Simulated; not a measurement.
Pulling on the Si6–H7 bond in CH6BeSi (SMILES [CH3][Be][SiH3]) (multiplicity 1 held, fragments rigid). Energies count from the point at 1.489 Å.
Geometry at that point (charge 0, multiplicity 1):
```json
[
 {"atom": "Be", "x (Å)": "-0.0942", "y (Å)": "0.6089", "z (Å)": "-0.4323"},
 {"atom": "C", "x (Å)": "-0.3037", "y (Å)": "1.9621", "z (Å)": "-1.3932"},
 {"atom": "H", "x (Å)": "-1.0994", "y (Å)": "2.6140", "z (Å)": "-1.0162"},
 {"atom": "H", "x (Å)": "-0.5713", "y (Å)": "1.6974", "z (Å)": "-2.4221"},
 {"atom": "H", "x (Å)": "0.6055", "y (Å)": "2.5709", "z (Å)": "-1.4485"},
 {"atom": "Si", "x (Å)": "0.1795", "y (Å)": "-1.1596", "z (Å)": "0.8234"},
 {"atom": "H", "x (Å)": "0.2134", "y (Å)": "-2.4192", "z (Å)": "0.0293"},
 {"atom": "H", "x (Å)": "-0.9139", "y (Å)": "-1.3209", "z (Å)": "1.8219"},
 {"atom": "H", "x (Å)": "1.4519", "y (Å)": "-1.1149", "z (Å)": "1.5963"}
]
```

R- and RO- levels are restricted; in cc, def2 and unpolarised 6-31G sets they are followed outwards from rest. U- levels take the lowest unrestricted solution at each point, which mixes spins at long bonds. Curves can end on different states.

Cores are frozen in the correlated methods.

Codes used: unnamed code (Gaussian basis) for Hartree–Fock, density functionals and correlated methods. Values without a source in brackets are computed.

Problem. One of these levels gives 163.58 kcal/mol for the energy at R = 4.766 Å. Which?
A. R-HF/cc-pV(D+d)Z
B. U-MP2/cc-pV(D+d)Z
C. R-CCSD/cc-pV(D+d)Z

Solution. A, R-HF/cc-pV(D+d)Z. The others give 83.34 (U-MP2/cc-pV(D+d)Z), 95.49 (R-CCSD/cc-pV(D+d)Z). This far out, R-CCSD on its closed-shell reference ends too high, and R-HF far more so: that is a failure of these methods, not the bond's true energy.

Doubts at one or more of the structures used: a restricted determinant that unrestricted orbitals would lower (R-HF/cc-pV(D+d)Z, R-CCSD/cc-pV(D+d)Z); a spin-contaminated determinant (U-MP2/cc-pV(D+d)Z); other coupled-cluster roots lie near (R-CCSD/cc-pV(D+d)Z); T1 above 0.05 (R-CCSD/cc-pV(D+d)Z).

The program is a quantum-chemistry and plane-wave code.
